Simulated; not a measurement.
Cost and result up the ladder for C₁₀ (10 atoms). Total charge 0; singlet. Geometry: PBE-D4/def2-SVP.

```xyz
10

C    -1.194    0.133   -1.559
C    -1.428    1.291   -0.411
C    -0.684    1.297    0.675
C     1.428   -1.290    0.411
C    -0.263   -0.782   -1.387
C     2.115   -1.147    1.588
C     0.263    0.782    1.387
C    -2.115    1.147   -1.588
C     0.684   -1.297   -0.675
C     1.193   -0.133    1.559
```

The program on 4 threads of Arm Neoverse V2 on a shared host. Times are rough, and most runs start from the orbitals of an earlier one. No level here is sound enough to serve as a yardstick. Binding counts from free atoms at the same level (C triplet; other spins of the atoms weren't run), without zero-point energy or a counterpoise term.

LC-ωPBE has ω = 0.4 bohr⁻¹. Correlated methods freeze 10 core orbitals. The rows differ in basis, and correlated rows in double-zeta sets carry the largest basis error. Another isomer (singlet) lies 1.97 eV lower at PBE0-D4/def2-TZVP; other spin states weren't run for this one.

Correlated methods converge slowly with the basis, most of all in double-zeta sets.

| level | functions | binding energy per atom (eV) | remarks |
| --- | --- | --- | --- |
| BLYP-D4/def2-TZVP | 310 | 6.01 | restricted SCF unstable in HF |
| LC-ωPBE/def2-TZVP | 310 | 5.73 | restricted SCF unstable in HF |
| r2SCAN-D4/def2-TZVP | 310 | 5.97 | restricted SCF unstable in HF |
| PBE-D4/def2-TZVP (with forces) | 310 | 6.36 | restricted SCF unstable in HF |
| CCSD(T)/def2-SVP | 140 | 5.55 | large T1 (0.023), restricted SCF unstable |
| PBE0-D4/def2-TZVP | 310 | 6.01 | restricted SCF unstable in HF |

Problem. Estimate how long each takes.

Solution. BLYP-D4/def2-TZVP 3.9 s; PBE-D4/def2-TZVP (with forces) 4.8 s; LC-ωPBE/def2-TZVP 5.5 s; r2SCAN-D4/def2-TZVP 7 s; PBE0-D4/def2-TZVP 8 s; CCSD(T)/def2-SVP 39 s. On shared hardware such times vary by a factor of up to 3.
